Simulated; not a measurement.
`BC(C)C=O` + `[NH2][GeH3]` → `B[NH][GeH3]` + `CCC=O` at 600 K and 1 bar (ligand exchange at a B–C bond).

Program: an electronic-structure code. Geometries: PBE0-D4/def2-TZVP. ΔE: electronic, gas phase. CBS: MP2 limit from def2 TZ/QZ plus the TZ coupled-cluster correction, frozen cores. For Ge outer-core shells are correlated without core-valence functions, which leaves a few kJ/mol of doubt a bond. Scalar relativity is left out up to krypton. One conformer a species, not always the lowest.

| species | CCSD(T)/CBS energy (Eh) | H − E (kJ/mol) | S (J/(mol·K)) |
| --- | --- | --- | --- |
| `BC(C)C=O` | -218.30057 | 309.1 | 399.3 |
| `[NH2][GeH3]` | -2133.81884 | 167.5 | 333.3 |
| `B[NH][GeH3]` | -2159.24687 | 211.1 | 380.1 |
| `CCC=O` | -192.92825 | 268.1 | 365.3 |

H − E and S are ideal-gas, rigid-rotor, harmonic terms from PBE0-D4/def2-TZVP, for one conformer and one mirror image of each species. 1 Eh = 2625.50 kJ/mol, R = 8.31446 J/(mol·K).

By hand: ΔE, ΔH, ΔS and ΔG.

ΔE = (-2159.24687) + (-192.92825) − (-218.30057) − (-2133.81884) = -0.05571 Eh = -146.3 kJ/mol. Δ(H − E) = 211.1 + 268.1 − 309.1 − 167.5 = 2.6, so ΔH = -143.7 kJ/mol. ΔS = 380.1 + 365.3 − 399.3 − 333.3 = 12.8 J/(mol·K). ΔG = -143.7 − 600 × (12.8)/1000 = -151.4 kJ/mol.

By hand: the equilibrium constant, and the temperature at which ΔG would vanish if ΔH and ΔS stayed fixed.

log₁₀ K = −ΔG/(RT ln 10) = 13.2. ΔH and −TΔS have one sign here, so there is no such temperature.

The number of gas molecules stays the same, so ΔS is small and ΔH decides. A doubt of 5 kJ/mol in ΔE shifts log₁₀ K by 0.4 here. Other conformers and mirror images would add mixing entropy, several J/(mol·K) or more a flexible species. These are equilibria of isolated gas molecules and say nothing of rates. Largest T1 diagnostic: 0.014 (customary marks: 0.02 for closed shells, 0.045 for open ones).

ΔS is within the doubt of such terms, so its sign, and with it that verdict, could turn.

Wall times of runs on species here (7 to 12 atoms): PBE0-D4/def2-TZVP relaxation (4 runs), 9 to 34 s each; PBE0-D4/def2-TZVP vibrational analysis (4 runs), 38 s to 2.3 min each. They ran on 2 to 4 threads of Arm Neoverse V1 or Arm Neoverse V2 (where recorded). Some hosts were shared with other jobs. The program was a development build.
